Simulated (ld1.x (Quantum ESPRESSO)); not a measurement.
**Cutoff test, H, ultrasoft**

ld1.x (Quantum ESPRESSO) 7.5 input, shortened:

```
&input
   title='H', zed=1., rel=1, dft='PZ', iswitch=3,
   config='1s1 2p-2'
 /
 &inputp
   pseudotype=3, tm=.true., lloc=-1, rcloc=1.10,
   nlcc=.false.,
   which_augfun='PSQ', rmatch_augfun=0.90
 /
4
1S  1  0   1.00   0.00  1.10  1.45  0.0
1S  1  0   0.00   0.85  1.10  1.45  0.0
2P  2  1  -2.00  -0.15  1.15  1.35  0.0
2P  2  1  -2.00   1.40  1.15  1.35  0.0
 &test
   configts(1)='1s1'
 /
```

The pseudo-atom Hamiltonian at the reference potential is diagonalised in spherical Bessel functions j_l(qr) that vanish at 20 bohr, with q² up to the cutoff. All-electron valence levels (Ry): 1s -0.4673.

How do the lowest levels (Ry) of each channel move with the cutoff, and are there ghosts?

```
cutoff (Ry)     s #1    s #2    p #1    d #1    d #2    f #1    f #2  Σ f·Δε (mRy)
          8  -0.4452  0.0136  0.0306  0.0775  0.1862  0.1194  0.2598          22.2
         10  -0.4538  0.0131  0.0306  0.0775  0.1862  0.1194  0.2598          13.6
         12  -0.4598  0.0128  0.0305  0.0775  0.1862  0.1194  0.2598           7.6
         15  -0.4637  0.0126  0.0305  0.0775  0.1862  0.1194  0.2598           3.6
         18  -0.4665  0.0124  0.0305  0.0775  0.1862  0.1194  0.2598           0.8
         21  -0.4671  0.0123  0.0305  0.0775  0.1862  0.1194  0.2598           0.2
         25  -0.4673  0.0123  0.0305  0.0775  0.1862  0.1194  0.2598           0.1
        400  -0.4673  0.0123  0.0305  0.0775  0.1862  0.1194  0.2598           0.0
```

Result: no extra level below or beside the all-electron valence levels (s, p, d, f tested); 10 mRy is reached at 12 Ry and 1 mRy at 18 Ry.

Cost: the run behind this needed 0.42 s of wall time on one thread (processor not recorded).
